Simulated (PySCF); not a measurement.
Species: Mo(NCO)F5, CF5MoNO (singlet state).
Bonds: Mo1–N2, Mo1–F5, Mo1–F6, Mo1–F7, Mo1–F8, Mo1–F9, N2–C3, C3–O4.

Computed with PBE0-D3(BJ)/def2-SVP geometry optimisation, gas phase, def2 core potentials past Kr (PySCF 2.14.0).

**Question.** Give the optimised bond lengths and angles.

**Answer.** 
| bond | length (bohr) |
| --- | --- |
| Mo1–N2 | 3.601 |
| Mo1–F5 | 3.456 |
| Mo1–F6 and 3 like bonds | 3.451 |
| N2–C3 | 2.299 |
| C3–O4 | 2.185 |

Bonds in one row agree within 0.02 bohr and their mean is given. A selection of angles:
| angle | degrees |
| --- | --- |
| N2–Mo1–F5 | 179.7 |
| N2–Mo1–F6 | 91.6 |
| F5–Mo1–F6 | 88.7 |
| F5–Mo1–F7 | 88.4 |
| F6–Mo1–F7 | 177.1 |
| F6–Mo1–F8 | 89.9 |
| Mo1–N2–C3 | 179.1 |
| N2–C3–O4 | 180.0 |

All 5 F–Mo bonds measure 1.826 to 1.829 Å. Mo1 (molybdenum bonded to 5 F and N) is octahedral (the three widest angles are 179.7°, 177.9° and 177.1°, the others run from 88.4° to 91.6°).

Point group: C4v (every atom within 0.08 Å of its image). PBE0-D3(BJ)/def2-SVP frequencies: not computed here.

Timing: the PBE0-D3(BJ)/def2-SVP geometry optimisation behind this (9 atoms in its input) took 1.8 min (wall time) on one thread of Arm Neoverse V2, with a peak memory of 0.55 GiB. The host was shared, so the time is rough.
